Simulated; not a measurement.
Po, 84 electrons, occupied as [Hg] 6p4.

Method: Dirac Kohn-Sham, PBE, spin-unpolarised, spherical densities, point nucleus; open shells fill j = l - 1/2 first; computed with a radial shooting solver on a logarithmic mesh with Libxc functionals.

Energy parts (Ry):
total: -44495.6165
kinetic: 52302.4393
electron-nucleus: -113040.8764
Hartree: 17057.0909
exchange-correlation: -814.2702

Orbitals (lengths in bohr, moments of r in powers of bohr; <r^-3> diverges for s and p1/2; r(90%) holds 90 % of the orbital's charge):
\begin{tabular}{lrrrrrr}
orbital & occ. & eigenvalue (Ry) & <r^2> & r(90%) & <r^-3> & small-component weight \\ \hline
1s1/2 & 2 & -6843.734 & 0.0003352 & 0.0285 & - & 1.03e-01 \\
2s1/2 & 2 & -1233.944 & 0.005014 & 0.102 & - & 2.40e-02 \\
2p1/2 & 2 & -1185.877 & 0.003516 & 0.0887 & - & 2.40e-02 \\
2p3/2 & 4 & -1005.289 & 0.004695 & 0.101 & 25470 & 2.10e-02 \\
3s1/2 & 2 & -299.3903 & 0.03246 & 0.248 & - & 8.09e-03 \\
3p1/2 & 2 & -277.6960 & 0.02944 & 0.239 & - & 8.04e-03 \\
3p3/2 & 4 & -237.1209 & 0.03573 & 0.263 & 6076 & 7.15e-03 \\
3d3/2 & 4 & -201.7913 & 0.02715 & 0.237 & 1070 & 7.04e-03 \\
3d5/2 & 6 & -193.2264 & 0.02885 & 0.243 & 863.6 & 6.80e-03 \\
4s1/2 & 2 & -69.58572 & 0.1545 & 0.530 & - & 2.82e-03 \\
4p1/2 & 2 & -60.11680 & 0.1562 & 0.538 & - & 2.72e-03 \\
4p3/2 & 4 & -50.05097 & 0.1866 & 0.587 & 1516 & 2.38e-03 \\
4d3/2 & 4 & -34.70683 & 0.1921 & 0.607 & 244.0 & 2.17e-03 \\
4d5/2 & 6 & -32.82932 & 0.2024 & 0.623 & 192.2 & 2.09e-03 \\
4f5/2 & 6 & -12.87544 & 0.2162 & 0.673 & 43.52 & 1.73e-03 \\
4f7/2 & 8 & -12.43616 & 0.2223 & 0.682 & 41.14 & 1.70e-03 \\
5s1/2 & 2 & -12.54503 & 0.7348 & 1.15 & - & 7.89e-04 \\
5p1/2 & 2 & -9.21546 & 0.8320 & 1.23 & - & 7.01e-04 \\
5p3/2 & 4 & -7.22154 & 1.011 & 1.36 & 296.5 & 5.91e-04 \\
5d3/2 & 4 & -2.54135 & 1.535 & 1.72 & 33.63 & 4.01e-04 \\
5d5/2 & 6 & -2.28895 & 1.647 & 1.79 & 25.84 & 3.76e-04 \\
6s1/2 & 2 & -1.20884 & 4.827 & 3.01 & - & 1.31e-04 \\
6p1/2 & 2 & -0.52326 & 7.561 & 3.85 & - & 8.28e-05 \\
6p3/2 & 2 & -0.34904 & 10.33 & 4.53 & 23.85 & 5.97e-05 \\
\end{tabular}

The highest occupied level is 6p3/2 at -4.749 eV. Summed over all electrons, <r^2> = 75.64 bohr^2, which gives a Langevin (diamagnetic) susceptibility term of -59.9 x 10^-6 cm^3/mol. The density falls to 0.001 e/bohr^3 at r = 4.70 bohr. For comparison, the ionisation energy in NIST's Atomic Spectra Database is 8.418 eV (measured). In exact Kohn-Sham theory the highest level is minus the ionisation energy, but local and semilocal functionals leave it too shallow, through self-interaction and a potential that decays too fast; potentials with the right tail come closer.

Beside tabulated values, note that spin-unpolarised runs miss the spin-polarisation part of the exchange energy of open shells.

Timing: the calculation behind this needed 0.25 s (wall time) on one thread (processor not recorded).
